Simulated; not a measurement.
Q: Species: the polonium ion Po19+. Configuration: [Kr] 4d10 4f14 5s2 5p3 (the NIST ground configuration). Calculated with a radial shooting solver on a logarithmic mesh with Libxc functionals: scalar-relativistic Kohn-Sham, SCAN, spin-polarised, spherical densities, finite nucleus; open shells are filled with parallel spins first (spin-orbit coupling, left out, can overturn this in heavy ions); meta-GGA in the generalised Kohn-Sham scheme; Fermi nuclear charge, rms radius 5.5628 fm. Some entries of the table are withheld. Estimate them.

| orbital | occ. | eigenvalue (eV) | r(max) (bohr) |
|---|---|---|---|
| 1s up | 1 | -93760.63 | 0.009479 |
| 1s down | 1 | -93759.92 | 0.009479 |
| 2s up | 1 | -17311.72 | 0.05520 |
| 2s down | 1 | -17311.28 | 0.05521 |
| 2p up | 3 | -14832.03 | 0.04621 |
| 2p down | 3 | -14831.35 | 0.04622 |
| 3s up | 1 | -4537.313 | 0.1556 |
| 3s down | 1 | -4536.815 | 0.1556 |
| 3p up | 3 | -3827.477 | 0.1562 |
| 3p down | 3 | -3826.873 | 0.1562 |
| 3d up | 5 | -3124.086 | 0.1276 |
| 3d down | 5 | -3123.386 | 0.1276 |
| 4s up | 1 | -1381.779 | 0.3489 |
| 4s down | 1 | -1381.038 | 0.3492 |
| 4p up | 3 | -1147.121 | 0.3684 |
| 4p down | 3 | -1146.495 | 0.3687 |
| 4d up | 5 | -881.3290 | 0.3731 |
| 4d down | 5 | -880.3643 | 0.3733 |
| 4f up | 7 | -590.4153 | (1) |
| 4f down | 7 | -588.9130 | (2) |
| 5s up | 1 | -563.1064 | (3) |
| 5s down | 1 | -554.7990 | (4) |
| 5p up | 3 | -486.1722 | 0.7938 |

A: 
(1) 4f up r(max) (bohr): 0.3317
(2) 4f down r(max) (bohr): 0.3316
(3) 5s up r(max) (bohr): 0.7292
(4) 5s down r(max) (bohr): 0.7245

Run time: the run behind this took 0.23 s of wall time on one thread (processor not recorded).
